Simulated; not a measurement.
`C[O][Al]([NH2])[SiH3]`, charge 0, multiplicity 1.

(1) Give a relaxed structure at PBE0-D4/def2-TZVP. (Best estimate.)

## Answers

(1) Computed: 
```xyz
13

C    -0.270    1.547    1.755
O    -0.461    1.391    0.382
Al   -0.186    0.142   -0.721
N    -0.612    0.454   -2.402
Si    0.761   -1.998   -0.010
H     0.155    0.651    2.230
H     0.410    2.383    1.952
H    -1.223    1.766    2.249
H    -1.004    1.313   -2.751
H    -0.495   -0.211   -3.149
H     0.913   -2.947   -1.150
H     2.109   -1.825    0.605
H    -0.096   -2.666    1.011
```
Point group Cs.
This is one stationary point; other conformers may exist.

Wall-clock time of a run on this molecule (13 atoms): PBE0-D4/def2-TZVP relaxation, 2 min. It ran on 4 threads of Arm Neoverse V1. The host was shared with other jobs. The program was a development build.
